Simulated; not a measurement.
Reactions of C8H18 (`CCCCCC(C)C`).

Isolated molecules relaxed with PBE0-D4/def2-TZVP; ΔE leaves out vibrations. CCSD(T)/CBS is the MP2 limit (def2-TZVPP, def2-QZVPP) plus CCSD(T) − MP2 in def2-TZVPP, frozen cores. This one scheme is used for every species, atoms too. DFT in def2-TZVPP. No spin–orbit coupling; open shells (•) take unrestricted orbitals. Spin–orbit coupling would lower the free atoms: a little for C. One conformer a species, not always the lowest.

```json
{"reaction": "`CCCCCC(C)C` + HCl → `CC(C)CCCl` + propane", "CCSD(T)/CBS(def2) (kJ/mol)": "?"}
{"reaction": "`CCCCCC(C)C` → `CC(C)CCC(C)C`", "CCSD(T)/CBS(def2) (kJ/mol)": "?"}
{"reaction": "`CCCCCC(C)C` + CH₄ → `CCCCC(C)C` + ethane", "CCSD(T)/CBS(def2) (kJ/mol)": "8"}
{"reaction": "`CCCCCC(C)C` + HCl → `CCCCCCl` + propane", "CCSD(T)/CBS(def2) (kJ/mol)": "21"}
{"reaction": "`CCCCCC(C)C` + `CSC` → `CCCCSC` + `CCC(C)C`", "CCSD(T)/CBS(def2) (kJ/mol)": "-4"}
{"reaction": "`CCCCCC(C)C` + `[AlH3]` → `CC(C)[CH2][AlH2]` + `CCCC`", "CCSD(T)/CBS(def2) (kJ/mol)": "-31"}
{"reaction": "`CCCCCC(C)C` → 8 C• + 18 H•", "CCSD(T)/CBS(def2) (kJ/mol)": "10375"}
{"reaction": "`CCCCCC(C)C` + H₂ → `CCCC(C)C` + ethane", "CCSD(T)/CBS(def2) (kJ/mol)": "-57"}
{"reaction": "`CCCCCC(C)C` → `CCCC(C)C(C)C`", "CCSD(T)/CBS(def2) (kJ/mol)": "1"}
{"reaction": "`CCCCCC(C)C` + HCl → `CCCCl` + `CCC(C)C`", "CCSD(T)/CBS(def2) (kJ/mol)": "?"}
```

(1) Fill in the missing values. (An estimate is asked.)

Largest T1 diagnostic: 0.009, for `CCCCSC`.

Answers

(1) The calculation gave: `CCCCCC(C)C` + HCl → `CC(C)CCCl` + propane: +15.4 kJ/mol; `CCCCCC(C)C` → `CC(C)CCC(C)C`: -5.8 kJ/mol; `CCCCCC(C)C` + HCl → `CCCCl` + `CCC(C)C`: +16.4 kJ/mol.

Wall-clock times of runs on species here (2 to 26 atoms): PBE0-D4/def2-TZVPP single point (19 runs), 0.05 to 21 s each on 2 to 6 threads, plus one NVIDIA H100 GPU for 9 of the runs; PBE0-D4/def2-TZVP vibrational analysis (10 runs), 0.15 s to 8.3 min each on 2 to 4 threads. They ran on AMD EPYC 7R13 or Arm Neoverse V1 (where recorded). Some hosts and some GPUs were shared with other jobs. The program was a development build.
